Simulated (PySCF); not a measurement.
Ga2(mu-H)2(H)4 (Ga₂H₆), SMILES [GaH3].[GaH3] (of the two monomers; the molecule is their bridged dimer), neutral, multiplicity 1.

The structure is a stationary point at r2SCAN-D4/def2-TZVP. The isomer is the one that the SMILES or the coordinates give; other isomers of the formula were not compared.

Method: PySCF 2.14.0 with TDA-PBE/def2-SVPD.

Vertical excitations. Isolated molecule, no solvent. State labels are in the subgroup D2h.

Problem. Give excitation energies, oscillator strengths and character. (Estimate from the structure and the level; the computed values follow.)

Solution. 
| state | symmetry | energy (eV) | λ (nm) | f | main pairs |
|---|---|---|---|---|---|
| S1 | B1g | 5.58 | 222 | 0.000 | HOMO→LUMO 100 % |
| S2 | B2g | 6.07 | 204 | 0.000 | HOMO−1→LUMO 99 % |
| S3 | Au | 6.11 | 203 | 0.000 | HOMO−2→LUMO 100 % |
| S4 | B1u | 6.86 | 181 | 0.019 | HOMO−3→LUMO 72 %, HOMO−1→LUMO+1 26 % |
| S5 | B2u | 6.97 | 178 | 0.100 | HOMO→LUMO+1 90 % |
| S6 | B3g | 7.02 | 177 | 0.000 | HOMO→LUMO+2 97 % |
| S7 | B3g | 7.27 | 171 | 0.000 | HOMO→LUMO+3 56 %, HOMO−2→LUMO+1 43 % |
| S8 | Ag | 7.57 | 164 | 0.000 | HOMO−1→LUMO+2 98 % |
| S9 | B2u | 7.57 | 164 | 0.035 | HOMO−2→LUMO+2 98 % |
| S10 | B1u | 7.57 | 164 | 0.294 | HOMO−1→LUMO+1 47 %, HOMO→LUMO+4 33 %, HOMO−3→LUMO 16 % |
| T1 | B1g | 5.29 | 234 | 0 | HOMO→LUMO 100 % |
| T2 | B2g | 5.71 | 217 | 0 | HOMO−1→LUMO 99 % |
| T3 | Au | 5.82 | 213 | 0 | HOMO−2→LUMO 99 % |
| T4 | B1u | 5.93 | 209 | 0 | HOMO−3→LUMO 99 % |
Triplets are in the Tamm–Dancoff approximation.
